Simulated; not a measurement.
Values are calculated unless marked as measured or tabulated.
Task: Coherent X-ray form factor from a spherical all-electron density. Level of theory: scalar-relativistic Kohn-Sham, r2SCAN, spin-unpolarised, spherical densities, finite nucleus; meta-GGA in the generalised Kohn-Sham scheme; Fermi nuclear charge, rms radius of each element as measured or else 0.836 A^(1/3) + 0.57 fm (a radial shooting solver on a logarithmic mesh with Libxc functionals).

sin(theta)/lambda (1/angstrom),f0 (electrons)
0.05,83.845
0.1,80.772
0.15,76.660
0.2,72.314
0.25,68.175
0.3,64.367
0.4,57.614
0.5,51.731
0.6,46.617
0.8,38.482
1,32.336
1.25,26.274
1.5,21.622
2,16.052

The species is in the configuration that NIST lists as its ground one. Which atom or ion scatters so?

Result: The radon ion Rn+, [Hg] 6p5. Extrapolating in s^2 from the first two rows gives f0(0) = 84.9, near the electron count 85; among species with that count, the fall with angle is slower the higher Z, and the table is that of Z = 86; from so few rows the species is fixed only to a neighbour or two.

Timing: the calculation behind this needed 0.2 s (wall time) on one thread (processor not recorded).
